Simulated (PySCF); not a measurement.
## [Tl(NC)2]− relaxed at several levels

Computed with PySCF 2.14.0, def2-SVP on the ligands, density fitting, scalar-relativistic core potentials, no spin-orbit coupling, vacuum. Each row is relaxed at its own level from the same template. Distances are means of the shortest metal–ligand contacts, charges and spins Mulliken's; removal energies are rigid, with the ligand's formal charge and no counterpoise, so too large; for an anion taken off a cation in vacuum most of it is the attraction of opposite charges, and multiply charged cations can part far more cheaply with an electron moved from ligand to metal. Ligands: NC cyanide bound by N.

```
 level   basis on the metal  point group  M–NC (Å)  charge on M (e)  HOMO–LUMO gap (eV)  removal of one NC (eV)  strongest infrared band, degenerate modes summed (cm⁻¹)  unstable modes (below −25 cm⁻¹)
r2SCAN  def2-SVP with ECP60          C2v     2.406             0.32                3.65                    2.09                                                        –                        not given
```

What does the calculation give for B3LYP, def2-SVP with ECP60?

point group: C2v, M–NC (Å): 2.431, charge on M (e): 0.29, HOMO–LUMO gap (eV): 4.54, removal of one NC (eV): 2.02, strongest infrared band, degenerate modes summed (cm⁻¹): 2164, unstable modes (below −25 cm⁻¹): 0.
```xyz
5

Tl    0.0000    0.0000   -0.7088
N     1.8335    0.0000    0.8873
C     2.9247    0.0000    1.3350
N    -1.8335    0.0000    0.8873
C    -2.9247    0.0000    1.3350
```

One start shape was tried for each, so a minimum needn't be the lowest isomer.

Time and hardware: 7 timed runs behind this (inputs of 5 atoms) needed 0.4 to 30 s of wall time each (median 13 s), on 2 threads of Arm Neoverse V1 or Arm Neoverse V2. The hosts were shared with other jobs.
